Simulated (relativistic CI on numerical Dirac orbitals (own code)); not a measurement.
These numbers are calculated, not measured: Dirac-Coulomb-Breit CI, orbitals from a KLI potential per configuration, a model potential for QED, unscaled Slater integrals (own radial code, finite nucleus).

The strongest absorption lines from the ground level of an ion, among the configurations computed and to levels below about 239 eV (vacuum wavelength in nm, gf): 5.5139 (0.048), 5.5798 (0.4), 5.6027 (7.4), 6.1350 (0.052), 6.3517 (0.044), 7.2321 (0.6).

(1) Which ion is it?
A. Rf³⁴⁺
B. Md²⁹⁺
C. Rf³²⁺
D. Rf³⁰⁺

## Answers

(1) C. Rf³²⁺ has 72 electrons and the ground level 5s2 5p6 5d4 3P_0; the strongest line goes to 5s2 5p6 5d3 5f 3D°_1. The pattern of lines fixes the number of electrons, and along that sequence the line energies rise steadily with the charge (about as its square where n changes within one kind of shell, about linearly where n is kept but much faster in heavy ions where fine structure, which grows about as Z⁴, sets the gap, and irregularly where shells cross), which fixes Z. Configurations outside the model, such as inner-shell arrays, can give stronger lines. At this charge energies of transitions that change n are usually good to better than 1 %, and those within a shell (Δn = 0) to a few per cent. Terms inside the open d or f shell come out 10 to 20 % too wide with unscaled integrals.

LS names give the leading component of a level, which can be under half, so a name can repeat, a term be missing and a line seem to break the LS rules.

Time and hardware: the run behind this took 1.6 s on one thread of Intel Xeon 6975P-C (Granite Rapids). The host was shared with other jobs.
